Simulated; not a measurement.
All-electron atom: Rf I in [Rn] 5f14 6d2 7s2.

Method: scalar-relativistic Kohn-Sham, PBE, spin-polarised, spherical densities, finite nucleus; open shells are filled with parallel spins first (spin-orbit coupling, left out, can overturn this in heavy ions); Fermi nuclear charge, rms radius 5.95 fm (estimated from 0.836 A^(1/3) + 0.57 fm); hard spherical wall at 20 bohr; computed with a radial shooting solver on a logarithmic mesh with Libxc functionals.

Energy parts (Ry):
total: -76921.8135
kinetic: 96205.0776
electron-nucleus: -200007.4335
Hartree: 28065.7650
exchange-correlation: -1185.2227

Orbitals (lengths in bohr, moments of r in powers of bohr; r(90%) holds 90 % of the orbital's charge):
orbital  occ.  eigenvalue (Ry)  r(90%)      <r^2>       <r^4>
1s up       1        -11586.71  0.0211  0.0001812   9.865e-08
1s down     1        -11586.71  0.0211  0.0001812   9.865e-08
2s up       1        -2276.914  0.0742   0.002660  0.00001262
2s down     1        -2276.912  0.0742   0.002660  0.00001262
2p up       3        -1794.242  0.0752   0.002577  0.00001338
2p down     3        -1794.240  0.0752   0.002577  0.00001338
3s up       1        -596.6602   0.180    0.01713   0.0004447
3s down     1        -596.6600   0.180    0.01713   0.0004447
3p up       3        -466.2161   0.194    0.01949   0.0005948
3p down     3        -466.2159   0.194    0.01949   0.0005948
3d up       5        -374.0518   0.183    0.01645   0.0004697
3d down     5        -374.0510   0.183    0.01645   0.0004697
4s up       1        -162.5825   0.374    0.07716    0.008482
4s down     1        -162.5813   0.374    0.07716    0.008482
4p up       3        -120.2104   0.414    0.09384     0.01274
4p down     3        -120.2093   0.414    0.09384     0.01274
4d up       5        -85.07884   0.437     0.1013     0.01556
4d down     5        -85.07754   0.437     0.1012     0.01556
4f up       7        -50.48505   0.436    0.09405     0.01512
4f down     7        -50.48395   0.436    0.09404     0.01512
5s up       1        -38.47703   0.739     0.3085      0.1324
5s down     1        -38.47428   0.739     0.3085      0.1324
5p up       3        -24.72195   0.851     0.4037      0.2309
5p down     3        -24.71995   0.851     0.4037      0.2309
5d up       5        -12.44908   0.997     0.5374      0.4315
5d down     5        -12.44733   0.997     0.5372      0.4309
5f up       7         -1.28206    1.49      1.078       2.391
5f down     7         -1.27019    1.47      1.063       2.296
6s up       1         -5.66944    1.62      1.459       3.065
6s down     1         -5.64854    1.62      1.451       3.026
6p up       3         -2.46882    2.12      2.419       8.925
6p down     3         -2.42198    2.11      2.392       8.714
6d up       2         -0.18411    4.56      9.648       205.0
6d down     0         -0.11349    4.91      10.90       288.2
6f up       0          0.09790    16.4      169.2       33850
7s up       1         -0.45507    4.79      12.00       227.9
7s down     1         -0.38520    4.95      12.67       260.4
7p up       0         -0.10054    8.17      32.97        1886
7p down     0         -0.06230    8.87      38.39        2605
7d up       0          0.05029    15.5      138.7       24490

The highest occupied level is 6d up at -2.505 eV. The pressure on the wall is 4.68e-07 GPa. The electron density at the nucleus is 1.951e+07 e/bohr^3 (large components only). The density falls to 0.001 e/bohr^3 at r = 4.97 bohr.

Timing: the calculation behind this took 0.38 s on one thread (processor not recorded).
